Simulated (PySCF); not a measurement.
**From a computed spectrum to the compound**

A species of 5 atoms with charge 0 has these harmonic modes (PBE0, small Gaussian bases with core potentials, PySCF 2.14.0):

| cm⁻¹ | km/mol | symmetry |
| --- | --- | --- |
| 78 | 11.5 | πu |
| 78 | 11.5 | πu |
| 253 | 0.0 | πg |
| 253 | 0.0 | πg |
| 372 | 0.9 | πu |
| 372 | 0.9 | πu |
| 437 | 0.0 | σg+ |
| 465 | 48.9 | σu+ |
| 2348 | 22.9 | σu+ |
| 2350 | 0.0 | σg+ |

Problem. Which species is it, and in which structure?

Solution. Hg(CN)2 (singlet):
```xyz
5

Hg    0.0000    0.0000    0.0000
C     2.0165    0.0000    0.0000
N     3.1767    0.0000    0.0000
C    -2.0165    0.0000    0.0000
N    -3.1767    0.0000    0.0000
```
Ideal gas at 298.15 K and 1 bar: S = 313.6 J/(mol K), Cp = 84.4 J/(mol K), H − H(0 K) = 18.4 kJ/mol (rigid rotor, harmonic modes, spin degeneracy alone). 
 The answer isn't unique; the calculation gave this one.

Time and hardware: the PySCF run behind this (5 atoms in its input) needed 15 s (wall time) on 2 threads of Arm Neoverse V1. The host was shared with other jobs.
